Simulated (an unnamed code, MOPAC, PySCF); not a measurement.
CpCo(C4H4), neutral singlet in the gas phase. The multiplicity was assumed; other spin states weren't computed.

Cartesian coordinates (Å):
```xyz
19

Co    -0.0020    -0.0001    -0.1392
C      1.2249    -0.0029     1.5099
H      2.3152    -0.0060     1.5011
C      0.3884     1.1578     1.4985
H      0.7304     2.1930     1.4849
C     -0.9768     0.7209     1.4820
H     -1.8562     1.3653     1.4622
C     -0.9808    -0.7143     1.4828
H     -1.8638    -1.3538     1.4637
C      0.3818    -1.1589     1.4999
H      0.7180    -2.1960     1.4873
C      1.0219    -0.0007    -1.8149
H      2.1102    -0.0007    -1.8883
C     -0.0095     1.0309    -1.8088
H     -0.0102     2.1197    -1.8754
C     -1.0411    -0.0006    -1.8021
H     -2.1303    -0.0005    -1.8613
C     -0.0096    -1.0321    -1.8082
H     -0.0104    -2.1209    -1.8742
```
Charge 0, spin multiplicity 1.

All levels are single points at this geometry (r2SCAN-D4/def2-SVP); Pople sets use spherical d functions. Orbital energies aren't observables, and empty levels follow the basis.

PM7 in MOPAC gives HOMO (eV) = -9.08.

Task: Estimate the HOMO (eV) from each of these levels: B3LYP-D3(BJ)/def2-TZVP in the unnamed code; PBE-D3(BJ)/def2-TZVP in the unnamed code; PBE0-D3(BJ)/def2-TZVP in the unnamed code; r2SCAN-D4/def2-TZVP in the unnamed code; B3LYP/6-31G* (LANL2DZ on Co) in PySCF; PBE/6-31G* (LANL2DZ on Co) in PySCF; HF/6-31G* (LANL2DZ on Co) in PySCF; PM6 in MOPAC.

Result: 
```csv
level,HOMO (eV)
B3LYP-D3(BJ)/def2-TZVP in the unnamed code,-6.03
PBE-D3(BJ)/def2-TZVP in the unnamed code,-4.59
PBE0-D3(BJ)/def2-TZVP in the unnamed code,-6.24
r2SCAN-D4/def2-TZVP in the unnamed code,-4.77
B3LYP/6-31G* (LANL2DZ on Co) in PySCF,-5.81
PBE/6-31G* (LANL2DZ on Co) in PySCF,-4.43
HF/6-31G* (LANL2DZ on Co) in PySCF,-7.84
PM6 in MOPAC,-7.99
```
